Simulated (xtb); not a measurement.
C7H7O, doublet, geometry from GFN2-xTB; xtb with GFN2-xTB with ALPB(water).

A correct input:

Here is a job for xtb.
```
$ xtb mol.xyz --gfn 2 --chrg 0 --uhf 1 --alpb water --json

# file mol.xyz
15

C     -2.71619382    -0.23922739    -0.19628036
O     -1.71539726     0.65853627     0.21840802
C     -0.41327180     0.28001990     0.10394132
C      0.53555447     1.22374249     0.53624467
C      1.84761222     0.89309559     0.44236858
C      2.33454345    -0.28859707    -0.04028834
C      1.38981155    -1.21596845    -0.46553379
C      0.03451983    -0.93768379    -0.39531439
H     -3.66172997     0.26925835    -0.01436561
H     -2.68795508    -1.16808676     0.38276678
H     -2.63033428    -0.47227146    -1.26267211
H      0.18687774     2.16797733     0.92332803
H      3.38939188    -0.50524518    -0.09496425
H      1.71856499    -2.16835611    -0.85676246
H     -0.66709266    -1.68385402    -0.73542069
```

It converges to -22.50740 Eh.

Edit:
```diff
-$ xtb mol.xyz --gfn 2 --chrg 0 --uhf 1 --alpb water --json
+$ xtb mol.xyz --gfn 2 --chrg 0 --uhf 2 --alpb water --json
```

**Question.** What happens when this is run?

**Answer.** --uhf was given the multiplicity, not the number of unpaired electrons. The program accepts it and gives the same energy as the correct input, -22.50740 Eh, so here the slip does no harm.

Edit:
```diff
 # file mol.xyz
-15
+16
```

**Question.** What happens when this is run?

**Answer.** The first line of the XYZ file counts one atom too many. The program stops before any SCF cycle: `-1- Error: Atom number missmatch in xyz file`.

Edit:
```diff
 # file mol.xyz
-15
+16
+C     1.84761222    0.89309559    0.44236858
```

**Question.** Predict the outcome of the edited job.

**Answer.** The line of atom 5 was pasted twice. The program stops before any SCF cycle: `-1- Found *very* short distance of  0.000E+00 for C5-C6`.

Edit:
```diff
-$ xtb mol.xyz --gfn 2 --chrg 0 --uhf 1 --alpb water --json
+$ xtb mol.xyz --gfn 2 --chrg 0 --uhf 1 --alpb water --solvent --json
```

**Question.** What does the program do after this edit?

**Answer.** An option is misspelt. The program ignores the option; the run is otherwise unchanged.
